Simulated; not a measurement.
Species: ZrF$_{2}$, net charge 0, singlet state. SMILES: [F][Zr][F]
Geometry: optimised at B3LYP-D3(BJ)/def2-TZVP.

Quantity: vertical electron affinity (to the doublet state of charge -1; a negative value means that the extra electron is unbound and the number depends on the basis; each state is the SCF solution reached for its spin; for the doublet the Hartree-Fock reference is unstable and T1 is 0.032; for the singlet the Hartree-Fock reference is unstable and T1 is 0.019), in eV. Cores are frozen in MP2, double hybrids, RPA and coupled cluster. Open shells: UHF or UKS. Spin-orbit coupling is left out. The frozen core is the preceding noble-gas configuration, with the filled d and f shells of earlier blocks. In def2 rows, elements after Kr have scalar-relativistic effective core potentials. Anions need diffuse functions: plain sets have none, and the def2-D sets add few, on some elements no p functions. 

| level | program | vertical electron affinity (eV) |
|---|---|---|
| SVWN5/def2-TZVPD | unnamed code | 1.16 |
| PBE/def2-TZVPD | unnamed code | 1.11 |
| r2SCAN/def2-TZVPD | unnamed code | 1.30 |
| B3LYP/def2-TZVPD | unnamed code | ? |
| PBE0/def2-TZVPD | unnamed code | 1.20 |
| BHLYP/def2-TZVPD | unnamed code | 1.18 |
| CAM-B3LYP/def2-TZVPD | unnamed code | 1.17 |
| wB97M-V/def2-TZVPD | unnamed code | 1.02 |
| wB97X/def2-TZVPD | unnamed code | 1.09 |
| B2PLYP/def2-TZVPD | unnamed code | ? |
| CCSD/def2-SVPD | unnamed code | 0.83 |
| CCSD/def2-TZVPPD | unnamed code | ? |
| CCSD(T)/def2-SVPD | unnamed code | 0.80 |
| CCSD(T)/def2-TZVPPD | unnamed code | ? |

Q: Some entries are withheld; supply them.

A: 
- B3LYP/def2-TZVPD, vertical electron affinity (eV): 1.19
- B2PLYP/def2-TZVPD, vertical electron affinity (eV): 1.03
- CCSD/def2-TZVPPD, vertical electron affinity (eV): 0.89
- CCSD(T)/def2-TZVPPD, vertical electron affinity (eV): 0.87
